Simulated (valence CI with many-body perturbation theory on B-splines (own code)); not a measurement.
**E1 transitions of Ac7+**

Method: relativistic CI+MBPT: four valence electrons over a frozen Dirac-Fock core [Xe] 4f14 5d10, a basis of 11 s, 11 p, 10 d, 8 f, 5 g, 2 h functions for each j, with the one-electron correlation potential Σ1, the two-electron term Σ2, the three-electron term Σ3, Breit, model QED; selected CI, second order for the rest, scaled by the run's own slope (own B-spline code, finite nucleus).

No measured levels were compared; by estimate levels hold to about 250 cm⁻¹ or 0.2 % of their energy and the worst to 1 %, as in measured heavy ions of charge 2 to 7; those with d or f electrons hold less well. Among the levels kept, up to 270 cm⁻¹ of a level comes from second order outside the variational space, and about a tenth of that is noise between levels of different J, which matters for small intervals. The list stops below the first excitations out of the core.

Lines 201 to 250 of 538 in falling wavelength, among levels below 416830 cm⁻¹, chosen from the strongest by gf and those to the six lowest levels. Wavelengths and rates use the calculated energies, so an error of 500 cm⁻¹ moves a line at 801.0 Å by 0.4 % and its rate by three times that or more. Electric multipoles are in the length gauge, E1 and E2 with the static RPA response of the core. Weak lines are less certain than strong ones. Lines between different terms over intervals too small for the method are left out, as are lines whose strength nearly cancels. Where a level lies close to another of its J and parity, the split of strength between their lines is uncertain. The highest levels of a list are the least certain.

Levels are named by their leading jj configuration (3d3/2^4 stands for four electrons in 3d with j = 3/2), which in mixed levels can hold well under half, so a name can repeat and another be missing. Letters in brackets count levels of one name in rising energy.

| λ vac (Å) | Upper | Lower | A (s⁻¹) | S (a.u.) with core polarisation | S without |
| --- | --- | --- | --- | --- | --- |
| 801.0 | (5f5/2 6s 6p1/2 6p3/2) J=5 | (5f7/2 6s^2 6p3/2) J=4 | 2.89e+08 | 8.07e-01 | 1.26e+00 |
| 799.1 | (5f5/2 6s 6p1/2 6p3/2) J=3 [b] | (5f7/2 6s^2 6p3/2) J=3 | 7.68e+07 | 1.35e-01 | 1.99e-01 |
| 798.9 | (5f5/2 6s 6p1/2^2) J=3 | (5f7/2 6s^2 6p1/2) J=4 | 1.92e+08 | 3.38e-01 | 4.65e-01 |
| 797.7 | (5f7/2 6s 6p1/2 6p3/2) J=2 [a] | (5f7/2 6s^2 6p3/2) J=3 | 1.90e+08 | 2.39e-01 | 3.43e-01 |
| 797.1 | (5f7/2 6s 6p1/2 6p3/2) J=2 [b] | (5f7/2 6s^2 6p3/2) J=2 | 1.03e+08 | 1.29e-01 | 2.02e-01 |
| 796.1 | (5f7/2 6s 6p1/2 6p3/2) J=3 [a] | (5f5/2 6s^2 6p3/2) J=3 | 1.75e+07 | 3.05e-02 | 4.50e-02 |
| 795.6 | (5f5/2 6s 6p1/2 6p3/2) J=4 [c] | (5f5/2 6s^2 6p3/2) J=4 | 7.71e+06 | 1.72e-02 | 3.53e-02 |
| 794.2 | (5f5/2 6s 6p1/2 6p3/2) J=2 [b] | (5f5/2 6s^2 6p3/2) J=1 | 2.75e+07 | 3.40e-02 | 5.40e-02 |
| 793.9 | (5f7/2 6s 6p1/2 6p3/2) J=6 | (5f7/2 6s^2 6p3/2) J=5 | 2.51e+08 | 8.05e-01 | 1.29e+00 |
| 793.7 | (6s^2 6p1/2 7p1/2) J=1 | (6s^2 6p1/2 6d3/2) J=2 | 3.74e+09 | 2.77e+00 | 2.70e+00 |
| 791.4 | (5f5/2 6s 6p1/2^2) J=3 | (5f5/2 6s^2 6p1/2) J=2 | 2.48e+08 | 4.25e-01 | 6.46e-01 |
| 791.3 | (5f5/2 6s 6p1/2 6p3/2) J=3 [b] | (5f5/2 6s^2 6p3/2) J=2 | 1.29e+08 | 2.20e-01 | 3.43e-01 |
| 791.1 | (5f5/2 6s 6p1/2 6p3/2) J=4 [b] | (5f5/2 6s^2 6p3/2) J=3 | 2.47e+08 | 5.43e-01 | 8.35e-01 |
| 790.2 | (5f5/2 6s 6p1/2 6p3/2) J=1 [b] | (5f5/2 6s^2 6p3/2) J=1 | 3.04e+08 | 2.22e-01 | 3.27e-01 |
| 790.2 | (6s 6p1/2 6p3/2^2) J=3 | (6s^2 6p3/2^2) J=2 | 2.24e+08 | 3.81e-01 | 6.23e-01 |
| 790.0 | (5f7/2 6s 6p1/2 6p3/2) J=2 [a] | (5f5/2 6s^2 6p3/2) J=2 | 1.34e+08 | 1.63e-01 | 2.42e-01 |
| 789.3 | (5f7/2^2 6s^2) J=2 | (6s^2 6p1/2 6d5/2) J=3 | 2.02e+07 | 2.46e-02 | 2.15e-02 |
| 788.8 | (5f5/2 6s 6p1/2 6p3/2) J=0 | (5f5/2 6s^2 6p3/2) J=1 | 4.71e+08 | 1.14e-01 | 1.65e-01 |
| 787.5 | (5f7/2^2 6s^2) J=2 | (6s^2 6p1/2 6d5/2) J=2 | 6.83e+06 | 8.23e-03 | 1.00e-02 |
| 786.7 | (6s^2 6p3/2 7s) J=1 | (5f7/2 6s^2 6p3/2) J=2 | 8.66e+07 | 6.24e-02 | 7.12e-02 |
| 784.0 | (5f5/2 6s 6p1/2^2) J=3 | (5f7/2 6s^2 6p1/2) J=3 | 9.89e+07 | 1.65e-01 | 2.48e-01 |
| 783.9 | (6s 6p1/2^2 6p3/2) J=2 | (6s^2 6p1/2 6p3/2) J=2 | 2.90e+08 | 3.45e-01 | 5.36e-01 |
| 782.8 | (5f7/2 6s 6p1/2 6p3/2) J=4 [a] | (5f7/2 6s^2 6p3/2) J=3 | 1.95e+08 | 4.16e-01 | 6.49e-01 |
| 779.7 | (6s^2 6p1/2 7p3/2) J=1 | (6s 6p1/2 6p3/2^2) J=0 | 4.14e+07 | 2.91e-02 | 3.19e-02 |
| 777.5 | (6s^2 6p1/2 7p1/2) J=1 | (6s 6p1/2 6p3/2^2) J=2 [a] | 5.69e+07 | 3.96e-02 | 3.89e-02 |
| 777.4 | (5f7/2 6s 6p1/2 6p3/2) J=1 | (5f7/2 6s^2 6p3/2) J=2 | 3.63e+08 | 2.52e-01 | 3.84e-01 |
| 776.2 | (6s^2 6p1/2 7p3/2) J=1 | (6s^2 6p1/2 6d5/2) J=2 | 2.59e+09 | 1.79e+00 | 1.75e+00 |
| 775.1 | (6s^2 6p1/2 7p3/2) J=2 | (6s^2 6p1/2 6d5/2) J=3 | 1.46e+09 | 1.68e+00 | 1.54e+00 |
| 774.4 | (5f7/2 6s 6p1/2 6p3/2) J=5 [b] | (5f5/2 6s^2 6p3/2) J=4 | 3.78e+08 | 9.52e-01 | 1.49e+00 |
| 773.8 | (6s 6p1/2^2 6d5/2) J=3 | (6s^2 6p1/2 6d5/2) J=3 | 1.62e+08 | 2.60e-01 | 4.20e-01 |
| 773.4 | (6s^2 6p1/2 7p3/2) J=2 | (6s^2 6p1/2 6d5/2) J=2 | 2.24e+08 | 2.55e-01 | 2.99e-01 |
| 772.1 | (6s 6p1/2^2 6d5/2) J=3 | (6s^2 6p1/2 6d5/2) J=2 | 3.40e+08 | 5.42e-01 | 8.23e-01 |
| 772.0 | (5f5/2 6s 6p1/2 6p3/2) J=3 [d] | (5f7/2 6s^2 6p3/2) J=2 | 7.76e+07 | 1.23e-01 | 1.92e-01 |
| 771.8 | (5f5/2 6s 6p1/2 6p3/2) J=2 [b] | (5f5/2 6s^2 6p3/2) J=2 | 1.50e+08 | 1.70e-01 | 2.51e-01 |
| 770.5 | (5f5/2 6s 6p1/2 6p3/2) J=3 [b] | (5f7/2 6s^2 6p3/2) J=4 | 7.15e+07 | 1.13e-01 | 1.46e-01 |
| 769.1 | (5f7/2 6s 6p1/2^2) J=4 | (5f7/2 6s^2 6p1/2) J=4 | 4.47e+08 | 9.03e-01 | 1.34e+00 |
| 768.0 | (5f5/2 6s 6p1/2 6p3/2) J=1 [b] | (5f5/2 6s^2 6p3/2) J=2 | 1.62e+08 | 1.09e-01 | 1.52e-01 |
| 765.8 | (5f5/2 5f7/2 6s^2) J=1 | (6s^2 6p1/2 6d3/2) J=1 | 5.00e+07 | 3.32e-02 | 3.18e-02 |
| 765.6 | (5f5/2^2 6s^2) J=0 | (6s^2 6p1/2 6d3/2) J=1 | 1.93e+08 | 4.27e-02 | 4.49e-02 |
| 763.2 | (5f5/2 6s 6p1/2 6p3/2) J=4 [d] | (5f5/2 6s^2 6p3/2) J=4 | 3.14e+08 | 6.19e-01 | 9.07e-01 |
| 763.0 | (5f5/2 6s 6p1/2 6p3/2) J=3 [c] | (5f7/2 6s^2 6p3/2) J=3 | 1.59e+08 | 2.44e-01 | 3.75e-01 |
| 756.4 | (6s^2 6p1/2 7s) J=1 | (5f5/2 6s^2 6p1/2) J=2 | 1.20e+07 | 7.67e-03 | 7.31e-03 |
| 755.9 | (5f5/2 6s 6p1/2 6p3/2) J=3 [c] | (5f5/2 6s^2 6p3/2) J=2 | 5.18e+07 | 7.72e-02 | 1.13e-01 |
| 755.3 | (5f7/2 6s 6p1/2 6p3/2) J=4 [a] | (5f7/2 6s^2 6p3/2) J=4 | 1.19e+08 | 2.27e-01 | 3.48e-01 |
| 755.2 | (5f7/2 6s 6p1/2^2) J=4 | (5f7/2 6s^2 6p1/2) J=3 | 3.58e+08 | 6.86e-01 | 1.04e+00 |
| 754.3 | (6s 6p1/2^2 6d5/2) J=2 | (6s^2 6p1/2 6d5/2) J=3 | 9.91e+08 | 1.05e+00 | 1.11e+00 |
| 750.0 | (5f7/2 6s 6p1/2 6p3/2) J=3 [b] | (5f7/2 6s^2 6p3/2) J=2 | 7.07e+07 | 1.03e-01 | 1.48e-01 |
| 748.8 | (5f5/2 6s 6p1/2 6p3/2) J=4 [c] | (5f7/2 6s^2 6p3/2) J=3 | 5.04e+07 | 9.40e-02 | 1.49e-01 |
| 748.3 | (5f5/2 6s 6p1/2^2) J=2 | (5f5/2 6s^2 6p1/2) J=3 | 8.65e+08 | 8.94e-01 | 1.28e+00 |
| 747.9 | (5f5/2 6s 6p1/2 6p3/2) J=3 [b] | (5f5/2 6s^2 6p3/2) J=3 | 2.09e+08 | 3.02e-01 | 4.56e-01 |

Cost: the calculation behind this took 5.6 min on one thread of Intel Xeon at 2.3 GHz. The host was shared with other jobs, which can slow a run.
